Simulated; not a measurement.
Reaction (substitution at a C–B bond): `CBC1[SiH2][SiH2]1` + `[OH][Zn][SH]` → `C[S][Zn][OH]` + `BC1[SiH2][SiH2]1`

Program: an electronic-structure code. Geometries: PBE0-D4/def2-TZVP. ΔE: electronic, gas phase. CCSD(T)/CBS adds triple-zeta CCSD(T) − MP2 to the extrapolated MP2 energy (def2 sets, frozen cores). Functionals use def2-TZVPP. B3LYP here is the variant with VWN-RPA as its local correlation; programs differ in this. Scalar relativity is left out up to krypton. Each species was taken in one conformer, which may not be the lowest.

```tsv
level	ΔE (eV)
PBE0	0.76
B3LYP	0.74
CCSD(T)/def2-TZVPP	0.79
CCSD/CBS(def2)	0.79
```

**Question.** What does CCSD(T)/CBS give? (An estimate is asked.)

**Answer.** The calculation gave: +0.76 eV. The listed levels differ from it by 0.00, -0.02, 0.03, 0.03 eV.

Largest T1 diagnostic among the species: 0.016.

From PBE to PBE0 (25 % exact exchange), in def2-TZVPP and without D4, ΔE moves by +0.04 eV.

CCSD(T)/CBS has its own doubt, a few kJ/mol, so smaller differences from it don't rank the levels.

Wall-clock times of runs on species here (5 to 14 atoms): PBE0-D4/def2-TZVPP single point (4 runs), 1.9 to 4.5 s each; CCSD(T)/def2-TZVPP single point (2 runs), 7.1 to 12 min each. They ran on 2 to 4 threads of various AMD EPYC, Arm Neoverse and Intel Xeon processors. The hosts were shared, and the program was a development build.
